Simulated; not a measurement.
All-electron atom: Ac54+ in [Ar] 3d10 4s2 4p5. Method: scalar-relativistic Kohn-Sham, PBEsol, spin-polarised, spherical densities, finite nucleus; open shells are filled with parallel spins first (spin-orbit coupling, left out, can overturn this in heavy ions); Fermi nuclear charge, rms radius 5.6697 fm; computed with a radial shooting solver on a logarithmic mesh with Libxc functionals.

Normalised radial functions P(r) = r R(r), r in bohr:

```
   r/bohr * 3d down, o 4s up (the largest magnitude, 2.76, reaches the edge; | marks zero, & curves that meet)
 0.001298                             *  o
  0.00165                             *   o
 0.002081                             *    o
 0.002645                             *    o
 0.003362                             *     o
  0.00424                             *     o
  0.00539                             *     o
 0.006853                             *     o
 0.008642                             *    o
  0.01099                             *   o
  0.01397                             |*o
  0.01761                            o| *
  0.02239                         o   |  *
  0.02846                      o      |    *
   0.0359                    o        |      *
  0.04563                    o        |          *
  0.05801                         o   |               *
  0.07316                             |  o                 *
    0.093                             |         o              *
   0.1182                             |            o             *
   0.1503                             |       o                *
   0.1895                         o   |                  *
    0.241            o                |          *
   0.3063        o                    |    *
   0.3863            o                | *
   0.4911                     o       *
   0.6243                           o *
   0.7873                             &
    1.001                             &
```

3d down: eigenvalue -6092.9 eV, 0 radial nodes, <r> = 0.141 bohr, 90 % of the charge inside 0.217 bohr. 4s up: eigenvalue -3711.0 eV, 3 radial nodes at r = 0.0164, 0.0673, 0.178 bohr, <r> = 0.305 bohr, 90 % of the charge inside 0.432 bohr.

Run time: the run behind this took 0.15 s (wall time) on one thread (processor not recorded).
